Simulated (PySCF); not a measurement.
# Fine-structure interval of Bh⁷⁰⁺ by level of theory

Bh⁷⁰⁺ [Kr] 4d1 [4d3/2^1, M_J = 3/2] → Bh⁷⁰⁺ [Kr] 4d1 [4d5/2^1, M_J = 5/2], as a difference of total energies. Calculation: PySCF 2.14, in an uncontracted even-tempered set (15 s from 14 bohr⁻², ratio 2.8; 14 p from 19 bohr⁻², ratio 2.8; 9 d from 19 bohr⁻², ratio 2.8; 3 f from 66 bohr⁻², ratio 3); the two-component X2C-1e Hamiltonian. Correlated levels: [Ar] 3d10 frozen; the 86 highest virtual spinors dropped. "Screened" scales the spin-orbit matrix elements by Boettger's factors to mimic the two-electron term; Breit and QED terms are absent.

```tsv
method	fine-structure interval (cm⁻¹)
GHF (screened spin-orbit)	1075800
GMP2 (screened spin-orbit)	1078000
GHF (bare spin-orbit)	1189400
```
